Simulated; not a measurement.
A set of 12 reactions (group exchange), with CCSD(T)/CBS values in kJ/mol:

```csv
reaction,ΔE
`[OH][SnH2][SeH]` + `[OH][GaH2]` → `[OH][GaH][SeH]` + `[OH][SnH3]`,-18.3
`C[SiH2]C1CC1` + CH₃OH → `OCC1CC1` + `C[SiH3]`,20.8
`NC(=O)[SiH2]F` + CH₄ → `C[SiH2]C(N)=O` + H–F,135.5
`C/C=C\C(C)C` + `C#N` → `C/C=C\C#N` + `CCC`,-34.6
`C[Se][Ga]([F])[F]` + `C#C` → `C#C[Se]C` + `[F][GaH][F]`,126.6
`[CH3][SnH2][GaH2]` + `OP[SiH3]` → `OP[SiH2][GaH2]` + `[CH3][SnH3]`,-1.4
`NC[O][SbH2]` + `CCC(C)N` → `C[CH](N)[SbH2]` + `CCOCN`,69.9
`[CH3][Al]([OH])[C](=N)Cl` + `[SiH3]C=S` → `[CH3][Al]([OH])[SiH3]` + `N=C(Cl)C=S`,27.3
`C[SiH](C)[SnH3]` + `B1CO[SiH2]1` → `CC1B[SiH2]O1` + `C[SiH2][SnH3]`,30.3
`CC(F)OCCF` + `BC` → `CBCF` + `COC(C)F`,-29.1
`BB1BO1` + `C[S][AlH2]` → `[BH2][AlH][S]C` + `B1BO1`,31.6
`C[S][AlH][F]` + `CC(C)(C)N` → `C[S][Al]([NH2])[F]` + `CC(C)C`,-146.3
```

Gas-phase electronic energies from the program, PBE0-D4/def2-TZVP geometries. CBS: MP2 limit from def2 TZ/QZ plus the TZ coupled-cluster correction, frozen cores. This one scheme is used for every species. Double bonds are as drawn, so ΔE can hold a change between cis and trans. DFT in def2-TZVPP. B3LYP here is the variant with VWN-RPA as its local correlation; programs differ in this. Elements past krypton have def2 core potentials. For Ga, Sb, Se, Sn outer-core shells are correlated without core-valence functions, which leaves a few kJ/mol of doubt a bond. Scalar relativity is left out up to krypton. One conformer a species, not always the lowest. Close contacts that the SMILES don't draw, and that count in the energies: Ga···O 2.19 Å in `OP[SiH2][GaH2]`.

Task: Give the mean, mean absolute and largest difference (level minus CCSD(T)/CBS, kJ/mol) for: PBE-D4, B3LYP-D4, ωB97X-V, ωB97M-V, B2PLYP, PBE, r2SCAN, PBE0, B3LYP, CCSD(T)/def2-TZVPP, HF/def2-QZVPP, MP2/def2-QZVPP, SCS-MP2/def2-QZVPP, HF/CBS(def2). (Estimate.)

Result: the program gave:
```csv
level,mean,mean absolute,largest
PBE-D4,-4.6,8.2,-17.2
B3LYP-D4,-1.1,4.4,-13.1
ωB97X-V,-1.8,3.8,-8.4
ωB97M-V,-0.6,3.2,-6.5
B2PLYP,-1.4,5.2,-12.9
PBE,-5.2,8.4,-22.1
r2SCAN,-3.0,6.9,-19.2
PBE0,-5.0,6.6,-19.0
B3LYP,-1.8,7.8,-21.8
CCSD(T)/def2-TZVPP,-2.7,3.5,-8.4
HF/def2-QZVPP,1.4,9.3,26.1
MP2/def2-QZVPP,-0.2,1.6,-6.5
SCS-MP2/def2-QZVPP,0.4,3.0,-7.9
HF/CBS(def2),1.4,9.2,26.3
```

The largest T1 diagnostic in the set is 0.017, for `BB1BO1` (customary mark 0.02).

CCSD(T)/CBS is a level of theory with its own doubt, and the functionals carry their triple-zeta basis error, so these figures describe this set and don't rank the functionals.

Wall-clock times of runs on species here (2 to 18 atoms): PBE-D4/def2-TZVPP single point (48 runs), 0.2 to 16 s each on 2 to 4 threads, plus one NVIDIA H100 GPU for 3 of the runs; B97M-V/def2-TZVPP single point (41 runs), 0.45 to 19 s each on 2 to 4 threads, plus one NVIDIA H100 GPU for one of the runs; PBE0-D4/def2-TZVP relaxation (48 runs), 0.76 s to 3.3 min each on 2 to 4 threads, plus one NVIDIA H100 GPU for 4 of the runs; PBE0-D4/def2-TZVP vibrational analysis (40 runs), 1.2 s to 5.1 min each on 2 to 4 threads, plus one NVIDIA H100 GPU for one of the runs. They ran on various AMD EPYC, Arm Neoverse and Intel Xeon processors (where recorded). Some hosts and some GPUs were shared, and the program was a development build.
